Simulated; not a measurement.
Dispersion coefficients C6 (hartree bohr^6) between ground-configuration atoms and ions, from the Casimir-Polder integral (3/pi) of alpha_A(iw) alpha_B(iw). All-electron calculation, non-relativistic Kohn-Sham, LB94 model potential, spin-polarised, spherical densities, point nucleus; open shells are filled with parallel spins first (spin-orbit coupling, left out, can overturn this in heavy ions). Program: a radial shooting solver on a logarithmic mesh with Libxc functionals. Response by self-consistent Sternheimer equations with the Hartree and adiabatic LDA kernel. For heavy and open-shell atoms this level of theory can miss by tens of per cent.

C6,S,Be3+,Fe+,Sn,K,Co,Ru
S,136.3,,,,,,
Be3+,0.2519,0.001692,,,,,
Fe+,111.5,0.2110,94.42,,,,
Sn,263.7,0.4509,224.1,534.8,,,
K,393.0,0.5038,366.0,888.8,2012,,
Co,198.4,0.3256,170.3,407.4,697.1,311.5,
Ru,231.2,0.4080,197.8,471.1,805.5,359.4,417.1

Static polarisabilities (bohr^3): S ([Ne] 3s2 3p4) 19.92, Be3+ (1s1) 0.01839, Fe+ ([Ar] 3d6 4s1) 20.80, Sn ([Kr] 4d10 5s2 5p2) 51.37, K ([Ar] 4s1) 184.9, Co ([Ar] 3d7 4s2) 41.52, Ru ([Kr] 4d7 5s1) 49.19. The combination rule 2 Ca Cb / ((alpha_b/alpha_a) Ca + (alpha_a/alpha_b) Cb) gives 360.3 for Co-Ru, against 359.4 from the integral.

Cost: 7 timed runs behind this took 0.05 to 1.1 s of wall time each (median 0.54 s), on one thread (processor not recorded).
